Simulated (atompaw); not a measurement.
# How hard is this Au PAW (atompaw) potential?

- Element: Au (Z = 79)
- Generator: atompaw 4.2.0.5
- Type: PAW
- Functional: PBE
- Relativity: non-relativistic
- Frozen core: [Xe] 4f14
- Valence charge: 11
- Reference configuration: 5d10 6s0 6p0 (charge +1)
- Partial waves: 6s (bound, empty): rc 2.85 bohr; 6s channel at 3.05 Ry: rc 2.85 bohr; 6p (bound, empty): rc 2.85 bohr; 6p channel at 0.45 Ry: rc 2.85 bohr; 5d (bound): rc 2.85 bohr; 5d channel at 1.15 Ry: rc 2.85 bohr
- Local potential: bessel scheme, radius 2.40 bohr
- Core correction: smooth core density matched at 1.80 bohr
- Augmentation charge: sinc compensation charge, radius 2.45 bohr; PAW radius 2.85 bohr; waves and projectors: custom polynom vanderbiltortho

The pseudo-atom Hamiltonian at the reference potential is diagonalised in spherical Bessel functions j_l(qr) that vanish at 20 bohr, with q² up to the cutoff. All-electron valence levels (Ry): 6s -0.7795, 6p -0.4533, 5d -1.1638.

How do the lowest levels (Ry) of each channel move with the cutoff, and are there ghosts?

```tsv
cutoff (Ry)	s #1	p #1	p #2	d #1	f #1	Σ f·Δε (mRy)
8	-0.7794	-0.4530	-0.1333	-1.1350	-0.0475	287.8
10	-0.7794	-0.4532	-0.1333	-1.1601	-0.0475	36.4
12	-0.7795	-0.4533	-0.1333	-1.1626	-0.0475	11.2
15	-0.7795	-0.4533	-0.1333	-1.1627	-0.0475	10.5
18	-0.7795	-0.4533	-0.1334	-1.1634	-0.0475	3.4
21	-0.7795	-0.4533	-0.1334	-1.1637	-0.0475	1.0
25	-0.7795	-0.4533	-0.1334	-1.1637	-0.0475	0.7
30	-0.7795	-0.4533	-0.1334	-1.1637	-0.0475	0.4
400	-0.7795	-0.4533	-0.1334	-1.1638	-0.0475	0.0
```

Result: no extra level below or beside the all-electron valence levels (s, p, d, f tested); 10 mRy is reached at 18 Ry and 1 mRy at 21 Ry.

The atompaw run behind this took 0.93 s (wall time) on one thread (processor not recorded).
